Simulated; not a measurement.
All-electron atom: neutral tennessine in [Rn] 5f14 6d10 7s2 7p5 (a chosen configuration; the ground configuration is not known). All-electron calculation, scalar-relativistic Kohn-Sham, r2SCAN, spin-polarised, spherical densities, finite nucleus; open shells are filled with parallel spins first (spin-orbit coupling, left out, can overturn this in heavy ions); meta-GGA in the generalised Kohn-Sham scheme; Fermi nuclear charge, rms radius 6.13 fm (estimated from 0.836 A^(1/3) + 0.57 fm). Program: a radial shooting solver on a logarithmic mesh with Libxc functionals.

Unscreened Slater integrals over Kohn-Sham orbitals (eV). They are taken over the spin-up orbitals.

| integral | value |
|---|---|
| F0(7p,7p) | 8.7037 |
| F2(7p,7p) | 4.7045 |
| F0(7p,7s) | 10.099 |
| G1(7p,7s) | 4.8013 |
| F0(7p,6d) | 10.698 |
| F2(7p,6d) | 3.6019 |
| G1(7p,6d) | 1.4208 |
| G3(7p,6d) | 1.1818 |
| F0(7s,7s) | 12.983 |
| F0(7s,6d) | 14.695 |
| G2(7s,6d) | 4.7640 |
| F0(6d,6d) | 18.135 |
| F2(6d,6d) | 9.7593 |
| F4(6d,6d) | 6.6278 |

Derived for the open shells (J is the average intra-shell exchange parameter used in DFT+U). 7p: J = F2/5 = 0.9409 eV.

Time and hardware: the calculation behind this took 0.43 s of wall time on one thread of Arm Neoverse N1. The host was shared, so the time is rough.
